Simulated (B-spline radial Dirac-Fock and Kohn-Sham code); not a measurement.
**Photoemission from Ac at 7140 eV, detector at θ = 30°, φ = 0°**

System: the Ac atom, configuration 1s2 2s2 2p6 3s2 3p6 3d10 4s2 4p6 4d10 4f14 5s2 5p6 5d10 6s2 6p6 6d1 7s2. The computed values come from an atomic code on a B-spline grid: Dirac-Hartree-Slater photoionisation with a Latter tail; cross sections with all multipoles, angular parameters from the dipole term and its interference with E2. Thresholds are tabulated edges, those marked * orbital energies of the model. For linearly polarised light dσ/dΩ = σ/(4π) [1 + β P₂(cos θ) + (δ + γ cos²θ) sin θ cos φ], with θ from the polarisation vector and φ the angle between the beam and the projection of the electron momentum on the plane normal to the polarisation. The dipole factor is 1 + βP₂ and the non-dipole term is the rest of the bracket. Open shells are filled statistically over j.

| subshell | threshold (eV) | σ (kb) | β | γ | δ | dipole factor | non-dipole term | dσ/dΩ (kb/sr) |
| --- | --- | --- | --- | --- | --- | --- | --- | --- |
| 3s | 5002.0 | 8.62 | 1.82 | 0.78 | -0.003 | 2.139 | +0.292 | 1.67 |
| 3p1/2 | 4656.0 | 12.8 | 1.51 | 0.11 | 0.007 | 1.942 | +0.046 | 2.03 |
| 3p3/2 | 3909.0 | 26.8 | 1.59 | -0.08 | 0.017 | 1.993 | -0.021 | 4.20 |
| 3d3/2 | 3370.0 | 25.7 | 1.27 | 0.36 | 0.106 | 1.797 | +0.187 | 4.06 |
| 3d5/2 | 3219.0 | 33.8 | 1.24 | 0.49 | 0.102 | 1.776 | +0.234 | 5.41 |
| 4s | 1269.0 | 2.76 | 1.85 | 0.08 | -0.005 | 2.158 | +0.026 | 0.480 |
| 4p1/2 | 1080.0 | 3.53 | 1.68 | 0.03 | -0.009 | 2.050 | +0.007 | 0.578 |
| 4p3/2 | 890.0 | 6.74 | 1.75 | 0.05 | 0.017 | 2.093 | +0.026 | 1.14 |
| 4d3/2 | 675.0 | 5.11 | 1.40 | 0.72 | 0.088 | 1.876 | +0.315 | 0.890 |
| 4d5/2 | 639.0 | 6.68 | 1.28 | 0.80 | 0.092 | 1.803 | +0.344 | 1.14 |
| 4f5/2 | 319.0 | 1.16 | 0.91 | 1.28 | 0.286 | 1.569 | +0.624 | 0.203 |
| 4f7/2 | 319.0 | 1.42 | 0.87 | 1.29 | 0.294 | 1.546 | +0.632 | 0.246 |
| 5s | 272.0 | 0.713 | 1.86 | -0.01 | -0.005 | 2.162 | -0.005 | 0.122 |
| 5p1/2 | 215.0 | 0.835 | 1.70 | 0.06 | -0.010 | 2.062 | +0.019 | 0.138 |
| 5p3/2 | 167.0 | 1.53 | 1.77 | 0.09 | 0.016 | 2.107 | +0.043 | 0.263 |
| 5d3/2 | 80.00 | 0.905 | 1.41 | 0.78 | 0.084 | 1.884 | +0.336 | 0.160 |
| 5d5/2 | 80.00 | 1.17 | 1.28 | 0.84 | 0.090 | 1.802 | +0.362 | 0.202 |
| 6s | 44.60* | 0.145 | 1.86 | -0.02 | -0.005 | 2.163 | -0.011 | 0.0248 |
| 6p1/2 | 28.75* | 0.144 | 1.70 | 0.07 | -0.010 | 2.064 | +0.022 | 0.0239 |
| 6p3/2 | 21.37* | 0.247 | 1.78 | 0.10 | 0.016 | 2.110 | +0.047 | 0.0424 |
| 6d3/2 | 4.08* | 0.00669 | 1.42 | 0.79 | 0.084 | 1.885 | +0.339 | 0.00118 |
| 6d5/2 | 3.62* | 0.00798 | 1.28 | 0.85 | 0.090 | 1.802 | +0.364 | 0.00138 |
| 7s | 5.18* | 0.0157 | 1.86 | -0.02 | -0.005 | 2.163 | -0.012 | 0.00269 |
